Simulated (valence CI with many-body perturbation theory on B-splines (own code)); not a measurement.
**Fm18+: calculated level list**

Computed by configuration interaction combined with many-body perturbation theory (CI+MBPT): four valence electrons over a frozen Dirac-Fock core [Xe] 4f14 5d10, radial functions for each j: 7 s, 7 p, 7 d, 7 f, 4 g, 2 h, with the one-electron correlation potential Σ1, the two-electron term Σ2, the three-electron term Σ3, Breit, model QED; selected CI, second order for the rest, scaled by the run's own slope (own B-spline code, finite nucleus).

No measured levels were compared; by estimate terms of the open shell hold to a few per cent of their energy, and close levels can change places; configurations with another count of f electrons can be misplaced by thousands of cm⁻¹.

Levels 1 to 45 of 214, with energies above the lowest level, (5f5/2^2 6s^2) J=4. "Leading %" is the weight of the configuration and term that name the level; weights of strongly mixed levels are sums over their largest components and can fall short. In the jj column 3d3/2^4 stands for four electrons in 3d with j = 3/2.

| No. | Configuration | Term | J | E (cm⁻¹) | Leading % | Second component | Leading jj |
| --- | --- | --- | --- | --- | --- | --- | --- |
| 1 | 5f2 6s2 | 3H | 4 | 0.0 | 83 | 15 % 5f2 6s2 1G | 5f5/2^2 6s^2 (98 %) |
| 2 | 5f2 6s2 | 3F | 2 | 9526 | 76 | 20 % 5f2 6s2 1D | 5f5/2^2 6s^2 (91 %) |
| 3 | 5f2 6s2 | 3H | 5 | 23542 | 99 |  | 5f5/2 5f7/2 6s^2 (99 %) |
| 4 | 5f2 6s2 | 1G | 4 | 29081 | 44 | 40 % 5f2 6s2 3F | 5f5/2 5f7/2 6s^2 (96 %) |
| 5 | 5f2 6s2 | 3F | 3 | 29646 | 98 |  | 5f5/2 5f7/2 6s^2 (98 %) |
| 6 | 5f2 6s2 | 3P | 0 | 38450 | 82 | 15 % 5f2 6s2 1S | 5f5/2^2 6s^2 (88 %) |
| 7 | 5f2 6s2 | 3H | 6 | 40150 | 75 | 24 % 5f2 6s2 1I | 5f5/2 5f7/2 6s^2 (61 %) |
| 8 | 5f2 6s2 | 3P | 2 | 45688 | 40 | 38 % 5f2 6s2 1D | 5f5/2 5f7/2 6s^2 (87 %) |
| 9 | 5f2 6s2 | 3P | 1 | 53590 | 99 |  | 5f5/2 5f7/2 6s^2 (99 %) |
| 10 | 5f 6s2 6p | 3G | 3 | 55788 | 71 | 21 % 5f 6s2 6p 1F | 5f5/2 6s^2 6p1/2 (99 %) |
| 11 | 5f2 6s2 | 3F | 4 | 55912 | 58 | 38 % 5f2 6s2 1G | 5f7/2^2 6s^2 (98 %) |
| 12 | 5f2 6s2 | 1I | 6 | 60826 | 75 | 24 % 5f2 6s2 3H | 5f7/2^2 6s^2 (61 %) |
| 13 | 5f 6s2 6p | 3F | 2 | 65262 | 38 | 23 % 5f 6s2 6p 1D | 5f5/2 6s^2 6p1/2 (78 %) |
| 14 | 5f2 6s2 | 3P | 2 | 75840 | 40 | 39 % 5f2 6s2 1D | 5f7/2^2 6s^2 (78 %) |
| 15 | 5f 6s2 6p | 3D | 3 | 86171 | 50 | 32 % 5f 6s2 6p 3F | 5f7/2 6s^2 6p1/2 (98 %) |
| 16 | 5f 6s2 6p | 3G | 4 | 91240 | 42 | 28 % 5f 6s2 6p 1G | 5f7/2 6s^2 6p1/2 (96 %) |
| 17 | 5f2 6s2 | 1S | 0 | 105900 | 67 | 17 % 5f2 6s2 3P | 5f7/2^2 6s^2 (79 %) |
| 18 | 6s2 6p2 | 3P | 0 | 139380 | 59 | 24 % 6s2 6p2 1S | 6s^2 6p1/2^2 (82 %) |
| 19 | 5f3 6s | 5I° | 4 | 180100 | 79 | 18 % 5f3 6s 3H° | 5f5/2^3 6s (85 %) |
| 20 | 5f3 6s | 5I° | 5 | 188360 | 66 | 16 % 5f3 6s 3H° | 5f5/2^3 6s (68 %) |
| 21 | 5f3 6s | 5F° | 1 | 199320 | 58 | 31 % 5f3 6s 3D° | 5f5/2^3 6s (79 %) |
| 22 | 5f3 6s | 5F° | 2 | 202490 | 37 | 24 % 5f3 6s 3D° | 5f5/2^3 6s (75 %) |
| 23 | 5f3 6s | 5I° | 6 | 203440 | 86 | 6 % 5f3 6s 3H° | 5f5/2^2 5f7/2 6s (85 %) |
| 24 | 5f3 6s | 5G° | 2 | 209370 | 67 | 17 % 5f3 6s 3F° | 5f5/2^3 6s (72 %) |
| 25 | 5f3 6s | 5I° | 5 | 210430 | 28 | 22 % 5f3 6s 3I° | 5f5/2^2 5f7/2 6s (65 %) |
| 26 | 5f3 6s | 5F° | 3 | 213850 | 38 | 30 % 5f3 6s 5G° | 5f5/2^3 6s (53 %) |
| 27 | 5f3 6s | 5I° | 7 | 215490 | 80 | 13 % 5f3 6s 3K° | 5f5/2^2 5f7/2 6s (49 %) |
| 28 | 5f3 6s | 5S° | 2 | 215690 | 41 | 31 % 5f3 6s 5F° | 5f5/2^2 5f7/2 6s (88 %) |
| 29 | 5f3 6s | 3G° | 4 | 216100 | 30 | 23 % 5f3 6s 3H° | 5f5/2^2 5f7/2 6s (85 %) |
| 30 | 5f3 6s | 5G° | 3 | 217540 | 39 | 37 % 5f3 6s 5F° | 5f5/2^2 5f7/2 6s (84 %) |
| 31 | 5f3 6s | 3I° | 5 | 221130 | 48 | 20 % 5f3 6s 3G° | 5f5/2^2 5f7/2 6s (95 %) |
| 32 | 5f2 6s 6p | 5I° | 4 | 224130 | 29 | 29 % 5f3 6s 5F° | 5f5/2^2 6s 6p1/2 (46 %) |
| 33 | 5f3 6s | 5F° | 4 | 225440 | 27 | 26 % 5f2 6s 6p 5I° | 5f5/2^2 6s 6p1/2 (45 %) |
| 34 | 5f3 6s | 5I° | 8 | 225560 | 65 | 29 % 5f3 6s 3K° | 5f5/2 5f7/2^2 6s (43 %) |
| 35 | 5f3 6s | 5F° | 1 | 226630 | 27 | 24 % 5f3 6s 3P° | 5f5/2^2 5f7/2 6s (80 %) |
| 36 | 5f3 6s | 3K° | 6 | 226940 | 50 | 33 % 5f3 6s 3I° | 5f5/2^2 5f7/2 6s (91 %) |
| 37 | 5f3 6s | 3F° | 2 | 228180 | 20 | 18 % 5f3 6s 5S° | 5f5/2^2 5f7/2 6s (66 %) |
| 38 | 5f3 6s | 5G° | 4 | 228770 | 53 | 15 % 5f3 6s 3H° | 5f5/2^2 5f7/2 6s (74 %) |
| 39 | 5f3 6s | 3G° | 3 | 230540 | 55 | 15 % 5f3 6s 3F° | 5f5/2^2 5f7/2 6s (78 %) |
| 40 | 5f3 6s | 5F° | 5 | 233480 | 32 | 28 % 5f3 6s 5G° | 5f5/2 5f7/2^2 6s (48 %) |
| 41 | 5f3 6s | 5D° | 0 | 233800 | 64 | 35 % 5f3 6s 3P° | 5f5/2^2 5f7/2 6s (99 %) |
| 42 | 5f3 6s | 3D° | 3 | 234050 | 27 | 21 % 5f3 6s 5D° | 5f5/2^2 5f7/2 6s (74 %) |
| 43 | 5f3 6s | 3H° | 6 | 234740 | 35 | 32 % 5f3 6s 5G° | 5f5/2^2 5f7/2 6s (60 %) |
| 44 | 5f3 6s | 5D° | 2 | 237000 | 30 | 29 % 5f3 6s 3F° | 5f5/2^2 5f7/2 6s (77 %) |
| 45 | 5f3 6s | 3K° | 7 | 237100 | 48 | 30 % 5f3 6s 3L° | 5f5/2^2 5f7/2 6s (68 %) |

Where two levels of one J and parity lie close, their mixing, g and order are uncertain.

The ionisation energy to 5f 6s2 2F°_5/2 of the next ion comes out as 364.15 eV (NIST: 377 ± 19 eV (theoretical)). All 214 levels together are meant to be complete up to 474690 cm⁻¹.

Run time: the calculation behind this took 7.6 min of wall time on one thread of Intel Xeon at 2.3 GHz. The host was shared with other jobs, which can slow a run.
